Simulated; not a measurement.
All-electron atom: Am32+ in [Kr] 4d10 4f14 5s2 5p1.

Method: Dirac Kohn-Sham, relativistic LDA (MacDonald-Vosko exchange, VWN5 correlation), spin-unpolarised, spherical densities, finite nucleus; open shells fill j = l - 1/2 first; Fermi nuclear charge, rms radius 5.9048 fm; computed with a radial shooting solver on a logarithmic mesh with Libxc functionals.

Energy parts (eV):
| part | energy |
|---|---|
| total | -814734.69 |
| kinetic | 1011639.79 |
| electron-nucleus | -2055430.74 |
| Hartree | 239350.30 |
| exchange-correlation | -10294.04 |

Orbitals (lengths in bohr, moments of r in powers of bohr; <r^-3> diverges for s and p1/2; r(max) is where P^2 peaks):
orbital	occ.	eigenvalue (eV)	<r^-3>	<1/r>	r(max)	small-component weight
1s1/2	2	-125055.2	-	129.0	0.007714	1.36e-01
2s1/2	2	-24445.62	-	32.88	0.04646	3.23e-02
2p1/2	2	-23670.89	-	32.86	0.03284	3.25e-02
2p3/2	4	-19246.48	39330	23.58	0.04212	2.72e-02
3s1/2	2	-6932.344	-	11.96	0.1311	1.12e-02
3p1/2	2	-6573.058	-	11.88	0.1210	1.12e-02
3p3/2	4	-5540.022	9936	9.410	0.1393	9.59e-03
3d3/2	4	-4967.860	1783	9.324	0.1066	9.50e-03
3d5/2	6	-4760.059	1348	8.840	0.1115	9.11e-03
4s1/2	2	-2461.564	-	5.182	0.2900	4.19e-03
4p1/2	2	-2296.074	-	5.081	0.2851	4.10e-03
4p3/2	4	-2015.675	2743	4.236	0.3197	3.50e-03
4d3/2	4	-1750.840	469.2	4.076	0.3058	3.31e-03
4d5/2	6	-1698.578	345.8	3.908	0.3155	3.17e-03
4f5/2	6	-1349.119	89.25	3.682	0.2636	2.85e-03
4f7/2	8	-1334.606	83.35	3.620	0.2678	2.80e-03
5s1/2	2	-1177.313	-	2.550	0.5738	1.69e-03
5p1/2	1	-1105.329	-	2.473	0.5823	1.62e-03
5p3/2	0	-1014.944	917.3	2.183	0.6383	1.46e-03

The highest occupied level is 5p1/2 at -1105.3 eV. The density falls to 0.001 e/bohr^3 at r = 1.29 bohr. The electron density at the nucleus is 7.74e+06 e/bohr^3. For comparison, the ionisation energy in NIST's Atomic Spectra Database is 1130 eV (theoretical). In exact Kohn-Sham theory the highest level is minus the ionisation energy; the functional's error, spin-orbit coupling or QED terms that a run lacks, the filling of open shells and the uncertainty of a tabulated value can all part the two. Summed over all electrons, <r^2> = 5.446 bohr^2, which gives a Langevin (diamagnetic) susceptibility term of -4.31 x 10^-6 cm^3/mol.

Beside tabulated values, note that spin-unpolarised runs miss the spin-polarisation part of the exchange energy of open shells.

Time and hardware: the run behind this took 0.13 s of wall time on one thread (processor not recorded).
